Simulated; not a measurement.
Reactions of `[OH][Ga]([SH])[O][SiH3]`.

Gas-phase electronic energies from the program, PBE0-D4/def2-TZVP geometries. CBS: MP2 limit from def2 TZ/QZ plus the TZ coupled-cluster correction, frozen cores. This one scheme is used for every species. Functionals use def2-TZVPP. No spin–orbit coupling; open shells (•) take unrestricted orbitals. For Ga outer-core shells are correlated without core-valence functions, which leaves a few kJ/mol of doubt a bond. Scalar relativity is left out up to krypton. Each species was taken in one conformer, which may not be the lowest.

```json
{"reaction": "`[OH][Ga]([SH])[O][SiH3]` + H₂O → `[OH][Ga]([OH])[O][SiH3]` + H₂S", "PBE0-D4 (kcal/mol)": "10.0", "B2PLYP (kcal/mol)": "7.0", "HF/CBS(def2) (kcal/mol)": "5.6", "CCSD(T)/CBS(def2) (kcal/mol)": "8.8"}
{"reaction": "`[OH][Ga]([SH])[O][SiH3]` + HCl → `[OH][Ga]([SH])[Cl]` + `O[SiH3]`", "PBE0-D4 (kcal/mol)": "-12.6", "B2PLYP (kcal/mol)": "-11.2", "HF/CBS(def2) (kcal/mol)": "-12.1", "CCSD(T)/CBS(def2) (kcal/mol)": "-10.5"}
{"reaction": "`[OH][Ga]([SH])[O][SiH3]` → `[OH][Ga][O][SiH3]`• + `[SH]`•", "PBE0-D4 (kcal/mol)": "85.9", "B2PLYP (kcal/mol)": "82.9", "HF/CBS(def2) (kcal/mol)": "61.1", "CCSD(T)/CBS(def2) (kcal/mol)": "90.1"}
{"reaction": "`[OH][Ga]([SH])[O][SiH3]` + `C[SiH](O)F` → `O[SiH](F)C[SiH3]` + `[OH][Ga]([OH])[SH]`", "PBE0-D4 (kcal/mol)": "21.4", "B2PLYP (kcal/mol)": "24.6", "HF/CBS(def2) (kcal/mol)": "29.2", "CCSD(T)/CBS(def2) (kcal/mol)": "23.4"}
{"reaction": "`[OH][Ga]([SH])[O][SiH3]` + H₂S → `[OH][Ga]([SH])[SH]` + `O[SiH3]`", "PBE0-D4 (kcal/mol)": "-5.6", "B2PLYP (kcal/mol)": "-3.3", "HF/CBS(def2) (kcal/mol)": "-1.3", "CCSD(T)/CBS(def2) (kcal/mol)": "-3.7"}
{"reaction": "`[OH][Ga]([SH])[O][SiH3]` + `N=C(N)O` → `N/C(O)=N\\[SiH3]` + `[OH][Ga]([OH])[SH]`", "PBE0-D4 (kcal/mol)": "6.3", "B2PLYP (kcal/mol)": "8.1", "HF/CBS(def2) (kcal/mol)": "11.2", "CCSD(T)/CBS(def2) (kcal/mol)": "8.3"}
{"reaction": "`[OH][Ga]([SH])[O][SiH3]` + H₂ → `[OH][GaH][SH]` + `O[SiH3]`", "PBE0-D4 (kcal/mol)": "10.1", "B2PLYP (kcal/mol)": "11.5", "HF/CBS(def2) (kcal/mol)": "10.1", "CCSD(T)/CBS(def2) (kcal/mol)": "12.5"}
{"reaction": "`[OH][Ga]([SH])[O][SiH3]` + `[OH][Ga]([Cl])[Cl]` → `[SiH3][O][Ga]([Cl])[Cl]` + `[OH][Ga]([OH])[SH]`", "PBE0-D4 (kcal/mol)": "0.7", "B2PLYP (kcal/mol)": "0.6", "HF/CBS(def2) (kcal/mol)": "0.1", "CCSD(T)/CBS(def2) (kcal/mol)": "0.6"}
{"reaction": "`[OH][Ga]([SH])[O][SiH3]` → `[OH][Ga]([OH])[SH]` + `[SiH2]`", "PBE0-D4 (kcal/mol)": "80.9", "B2PLYP (kcal/mol)": "79.7", "HF/CBS(def2) (kcal/mol)": "81.0", "CCSD(T)/CBS(def2) (kcal/mol)": "80.3"}
{"reaction": "`[OH][Ga]([SH])[O][SiH3]` + `OC([SiH3])S` → `[SiH3]OC([SiH3])S` + `[OH][Ga]([OH])[SH]`", "PBE0-D4 (kcal/mol)": "-0.6", "B2PLYP (kcal/mol)": "-0.1", "HF/CBS(def2) (kcal/mol)": "2.5", "CCSD(T)/CBS(def2) (kcal/mol)": "-0.2"}
```

Largest T1 diagnostic: 0.016, for `[OH][Ga][O][SiH3]`•.

Wall times of runs on species here (2 to 13 atoms): PBE0-D4/def2-TZVPP single point (22 runs), 0.05 to 6 s each on 2 to 4 threads; CCSD(T)/def2-TZVPP single point (22 runs), 0.1 s to 4.8 min each on 2 to 4 threads, plus one NVIDIA H100 GPU for 4 of the runs; PBE0-D4/def2-TZVP relaxation (22 runs), 0.15 s to 2.3 min each on 2 to 4 threads, plus one NVIDIA H100 GPU for 2 of the runs; PBE0-D4/def2-TZVP vibrational analysis (15 runs), 0.15 s to 3.2 min each on 2 to 4 threads. They ran on various AMD EPYC, Arm Neoverse and Intel Xeon processors (where recorded). Some hosts and some GPUs were shared, so the times are rough. The program was a development build.
